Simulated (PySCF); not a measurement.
C$_{4}$H$_{11}$AlClN, singlet, at a GFN2-xTB geometry (such geometries of metal compounds can be far from the true shape).

Here is a job for PySCF.
```python
from pyscf import gto, scf, mcscf, mrpt
import numpy

mol = gto.Mole()
mol.atom = '''
    Al    0.637008    0.404378    0.764232
    Cl   -0.156732   -0.922958    2.085524
    C     1.848599    1.841950    1.428255
    H     2.843063    1.772730    0.982035
    H     1.975326    1.801395    2.512975
    H     1.471603    2.836759    1.181246
    N     0.367353    0.413682   -1.003500
    C    -0.418980   -0.300712   -1.998292
    C    -1.029280   -1.540329   -1.359214
    C    -1.514903    0.599208   -2.577418
    H     0.847382    1.193638   -1.443699
    H     0.240876   -0.615729   -2.823453
    H    -1.581230   -2.121281   -2.093934
    H    -0.241429   -2.158212   -0.931799
    H    -1.703161   -1.238566   -0.559079
    H    -2.095688    0.060741   -3.322333
    H    -2.178461    0.926463   -1.779349
    H    -1.079028    1.478965   -3.047029
'''
mol.basis = 'sto-3g'
mol.charge = 0
mol.spin = 0
mol.verbose = 3
mol.build()

mf = scf.RHF(mol)
mf.kernel()
mc = mcscf.CASCI(mf, 3, 2)
mc.fix_spin_(ss=0.0)
mc.kernel()
occ = numpy.linalg.eigvalsh(mc.fcisolver.make_rdm1(mc.ci, mc.ncas, mc.nelecas))[::-1]
ss = mc.fcisolver.spin_square(mc.ci, mc.ncas, mc.nelecas)[0]
print('natural occupations', occ.round(4), ' <S^2>', round(ss, 4))
e2 = mrpt.NEVPT(mc).kernel()
print('E(NEVPT2) = %.10f' % (mc.e_tot + e2))
```

Q: Give the SCF-reference Mulliken (on the basis functions themselves) charges in atom order at the level PySCF with CASCI(2,3)+NEVPT2/STO-3G.

A: Al1 1.16, Cl2 -0.50, C3 -0.40, H4 0.03, H5 0.04, H6 0.03, N7 -0.58, C8 0.07, C9 -0.18, C10 -0.18, H11 0.12, H12 0.04, H13 0.06, H14 0.06, H15 0.06, H16 0.06, H17 0.05, H18 0.05

Q: What total energy does CASCI(2,3)+NEVPT2/STO-3G give?

A: -903.8247 Eh

Q: Predict the number of basis functions from CASCI(2,3)+NEVPT2/STO-3G.

A: 54
